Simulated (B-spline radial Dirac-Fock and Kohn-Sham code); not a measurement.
# Electron momentum distribution of Bk⁵⁺: Compton profiles

System: berkelium as Bk⁵⁺, configuration [Rn] 5f6.

The run's input, task.json:

```json
{"items": [{
  "Z": 97,
  "q": 5,
  "cfg": [[1, 0, 2], [2, 0, 2], [2, 1, 6], [3, 0, 2], [3, 1, 6], [3, 2, 10], [4, 0, 2], [4, 1, 6], [4, 2, 10], [4, 3, 14], [5, 0, 2], [5, 1, 6], [5, 2, 10], [5, 3, 6], [6, 0, 2], [6, 1, 6]],
  "A": 247,
  "rrms": 5.8153,
  "do": ["scatter"],
  "s": [0.0, 0.05, 0.1, 0.15, 0.2, 0.25, 0.3, 0.35, 0.4, 0.45, 0.5, 0.6, 0.7, 0.8, 0.9, 1.0, 1.1, 1.2, 1.4, 1.6, 1.8, 2.0, 2.5, 3.0, 3.5, 4.0, 5.0, 6.0],
  "pz": [0, 0.1, 0.2, 0.3, 0.4, 0.5, 0.6, 0.8, 1.0, 1.2, 1.4, 1.6, 1.8, 2.0, 2.5, 3.0, 4.0, 5.0, 7.0, 10.0, 15.0, 20.0, 30.0, 40.0, 60.0, 100.0],
  "hv_scatter": [1000, 2000, 17479.3, 30000, 50000, 100000, 200000, 500000]
}]}
```

Launch: `python xray_run.py task.json out`

Model: the impulse approximation on relativistic Hartree-Fock (Dirac-Fock) wave functions, averaged over the configuration. Program: a radial B-spline solver. pz is in atomic units of momentum; subshell profiles are per electron, for a selection of subshells; open shells are spread over both j values by their weights.

```tsv
pz	J total	J 2s1/2	J 3p3/2	J 4p1/2	J 6p3/2
0.8	8.033	0.0246	0.0355	0.0659	0.293
1	7.536	0.0245	0.0355	0.0659	0.237
1.2	7.022	0.0245	0.0355	0.0658	0.176
1.4	6.546	0.0245	0.0355	0.0657	0.120
1.6	6.137	0.0244	0.0355	0.0656	0.0777
1.8	5.796	0.0244	0.0354	0.0653	0.0491
2	5.507	0.0243	0.0354	0.0650	0.0327
2.5	4.883	0.0242	0.0354	0.0639	0.0218
3	4.273	0.0240	0.0353	0.0620	0.0212
4	3.177	0.0236	0.0349	0.0558	0.0116
5	2.490	0.0231	0.0341	0.0469	0.00396
7	1.830	0.0217	0.0312	0.0265	0.00221
10	1.170	0.0191	0.0239	0.00819	0.000805
15	0.5849	0.0141	0.0106	0.00472	0.000238
20	0.3370	0.00935	0.00357	0.00318	0.000138
30	0.1376	0.00325	0.00155	0.000461	1.83e-05
40	0.06703	0.00107	0.00132	0.000268	1.58e-05
60	0.02228	0.000577	0.000430	0.000168	5.88e-06
100	0.005452	0.000370	3.57e-05	2.79e-05	< 1e-6
```

Q: What is the peak value J(0), and which subshell contributes most to it?

A: J(0) = 8.952. The 6p3/2 subshell gives the largest part, 16 %.

Mean momentum ⟨p⟩ by subshell (a.u.): 1s1/2 124, 2s1/2 43.9, 2p1/2 56.7, 2p3/2 44.0, 3s1/2 21.5, 3p1/2 25.6, 3p3/2 21.8, 3d3/2 26.2, 3d5/2 25.1, 4s1/2 11.6, 4p1/2 13.0, 4p3/2 11.5, 4d3/2 13.0, 4d5/2 12.5, 4f5/2 13.8, 4f7/2 13.6, 5s1/2 5.92, 5p1/2 6.39, 5p3/2 5.66, 5d3/2 5.81, 5d5/2 5.60, 5f5/2 4.80, 5f7/2 4.70, 6s1/2 2.65, 6p1/2 2.75, 6p3/2 2.38.

Values without a named source are computed, but for edge energies of neutral atoms, which are taken from tables.
